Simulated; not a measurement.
Effect of the nuclear size on the seaborgium ion Sg3+, [Rn] 5f14 6d3. Method: Dirac Kohn-Sham, BLYP, spin-unpolarised, spherical densities, finite nucleus; open shells are shared between the two j in proportion to 2j + 1; Fermi nuclear charge, rms radius 5.97 fm; computed with a radial shooting solver on a logarithmic mesh with Libxc functionals. The rms radius is varied about that value; shifts are against it.

| rms radius (fm) | total energy shift (eV) | density at nucleus (e/bohr^3) | 1s1/2 shift (meV) | 2s1/2 shift (meV) | 6s1/2 shift (meV) | 6p1/2 shift (meV) | 7s1/2 (empty) shift (meV) | 6d5/2 shift (meV) | 7p1/2 (empty) shift (meV) |
|---|---|---|---|---|---|---|---|---|---|
| 5.3341 | -292 | 2.246e+07 | -107000 | -21200 | -90.8 | -10.2 | -14.4 | 0.872 | -1.73 |
| 5.543 | -196 | 2.178e+07 | -71900 | -14200 | -61.0 | -6.89 | -9.69 | 0.587 | -1.16 |
| 5.9666 | 0 | 2.053e+07 | 0.000 | 0.000 | 0.000 | 0.000 | 0.000 | 0.000 | 0.000 |
| 6.3067 | 160 | 1.964e+07 | 58500 | 11600 | 49.6 | 5.62 | 7.88 | -0.478 | 0.949 |
| 6.8855 | 435 | 1.83e+07 | 160000 | 31600 | 135 | 15.4 | 21.5 | -1.30 | 2.59 |

Slopes of the eigenvalues against <r^2> in GHz/fm^2, as finite differences over the two radii next to the reference (eigenvalue slopes, not the field-shift constants of lines): 1s1/2 3490000, 2s1/2 690000, 6s1/2 2960, 6p1/2 334, 7s1/2 (empty) 469, 6d5/2 -28.4, 7p1/2 (empty) 56.4.

Timing: 5 timed runs behind this took 0.16 to 0.17 s of wall time each (median 0.17 s), on one thread (processor not recorded).
